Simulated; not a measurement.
Values are calculated unless marked as measured or tabulated.
The actinium ion Ac4+, configuration [Hg] 6p5. Code: a radial shooting solver on a logarithmic mesh with Libxc functionals. Model: Dirac Kohn-Sham, PBEsol, spin-unpolarised, spherical densities, finite nucleus; open shells are shared between the two j in proportion to 2j + 1; Fermi nuclear charge, rms radius 5.6697 fm.

Normalised radial functions P(r) = r R(r) (large component), r in bohr:

r	5p1/2	5d3/2	5d5/2
0.0005662	0.0122	0.0000	0.0000
0.0008791	0.0183	0.0000	0.0000
0.001365	0.0278	0.0001	0.0000
0.002136	0.0435	0.0003	0.0001
0.003317	0.0690	0.0008	0.0004
0.005151	0.1110	0.0023	0.0013
0.007997	0.1772	0.0065	0.0042
0.01242	0.2705	0.0184	0.0135
0.01944	0.3694	0.0511	0.0408
0.03018	0.3836	0.1271	0.1088
0.04686	0.1646	0.2698	0.2442
0.07276	-0.3089	0.4315	0.4118
0.113	-0.5373	0.3802	0.3937
0.1754	0.1404	-0.1360	-0.0849
0.2745	0.7922	-0.6508	-0.6312
0.4263	-0.2564	-0.1086	-0.1743
0.6619	-1.3767	0.9847	0.9191
1.028	-0.8408	1.0749	1.0894
1.596	-0.1483	0.4153	0.4510
2.498	-0.0056	0.0528	0.0627
3.878	0.0000	0.0016	0.0021
6.022	0.0000	0.0000	0.0000

5p1/2: eigenvalue -241.51 eV, 3 radial nodes at r = 0.0555, 0.165, 0.397 bohr, <r> = 0.747 bohr, 90 % of the charge inside 1.07 bohr. 5d3/2: eigenvalue -118.32 eV, 2 radial nodes at r = 0.160, 0.445 bohr, <r> = 0.942 bohr, 90 % of the charge inside 1.38 bohr. 5d5/2: eigenvalue -112.10 eV, 2 radial nodes at r = 0.166, 0.458 bohr, <r> = 0.971 bohr, 90 % of the charge inside 1.42 bohr.

Timing: the calculation behind this took 0.15 s (wall time) on one thread (processor not recorded).
